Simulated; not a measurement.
All-electron atom: Au V in [Xe] 4f14 5d5 6s2 (not the ground configuration). Calculated with a radial shooting solver on a logarithmic mesh with Libxc functionals: scalar-relativistic Kohn-Sham, PW91, spin-polarised, spherical densities, finite nucleus; open shells are filled with parallel spins first (spin-orbit coupling, left out, can overturn this in heavy ions); Fermi nuclear charge, rms radius 5.4371 fm.

Unscreened Slater integrals over Kohn-Sham orbitals (hartree). They are taken over the spin-up orbitals.

\begin{tabular}{lr}
integral & value \\ \hline
F0(6s,6s) & 0.43359 \\
F0(6s,5d) & 0.50259 \\
G2(6s,5d) & 0.11143 \\
F0(6s,5p) & 0.52564 \\
G1(6s,5p) & 0.047782 \\
F0(6s,4f) & 0.56778 \\
G3(6s,4f) & 0.021046 \\
F0(5d,5d) & 0.67649 \\
F2(5d,5d) & 0.35948 \\
F4(5d,5d) & 0.24178 \\
F0(5d,5p) & 0.74970 \\
F2(5d,5p) & 0.38360 \\
G1(5d,5p) & 0.46726 \\
G3(5d,5p) & 0.29222 \\
F0(5d,4f) & 0.86162 \\
F2(5d,4f) & 0.21556 \\
F4(5d,4f) & 0.10273 \\
G1(5d,4f) & 0.070637 \\
G3(5d,4f) & 0.067895 \\
G5(5d,4f) & 0.054727 \\
F0(5p,5p) & 0.86079 \\
F2(5p,5p) & 0.46665 \\
F0(5p,4f) & 1.0566 \\
F2(5p,4f) & 0.33194 \\
G2(5p,4f) & 0.12542 \\
G4(5p,4f) & 0.10680 \\
F0(4f,4f) & 1.8363 \\
F2(4f,4f) & 0.91264 \\
F4(4f,4f) & 0.58127 \\
F6(4f,4f) & 0.42075 \\
\end{tabular}

Derived for the open shells (J is the average intra-shell exchange parameter used in DFT+U). 5d: Racah B = F2/49 - 5 F4/441 = 0.004595 hartree, C = 35 F4/441 = 0.01919 hartree, C/B = 4.18, F4/F2 = 0.673, J = (F2 + F4)/14 = 0.04295 hartree.

Timing: the run behind this took 0.39 s of wall time on one thread (processor not recorded).
